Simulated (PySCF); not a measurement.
C₃H₆O₂Si, SMILES O1C(OC1[SiH3])=C.

The structure is a stationary point at PBE0-D3(BJ)/def2-SVP. This is a generated structure with no PubChem entry under its InChIKey; it may be hypothetical.

Two levels are set side by side: PBE/def2-TZVP (PySCF) and M06-2X/def2-TZVP (PySCF). Same geometry, gas phase. Differences are taken from unrounded values.

```csv
quantity,PBE
orbital gap (eV),4.36
highest occupied level (eV),-5.09
lowest empty level (eV),-0.73
dipole moment (D),1.67
mean polarisability (bohr³),72.9
```

Problem. These are the PBE values. What does M06-2X give? (Estimate from the structure and the level; the computed values follow.)

Solution. 
```csv
quantity,M06-2X,PBE minus M06-2X
orbital gap (eV),8.47,-4.10
highest occupied level (eV),-7.50,2.41
lowest empty level (eV),0.97,-1.70
dipole moment (D),1.74,-0.07
mean polarisability (bohr³),68.8,4.1
```

Without exact exchange PBE keeps part of each electron's self-repulsion, which lifts occupied levels and narrows the gap. PBE's more diffuse valence density responds more strongly to a field. Differences between two approximate levels are no errors against the true value.

Rough cost on one machine, each run with all the roots and properties that it gave: M06-2X against PBE about 4 times.
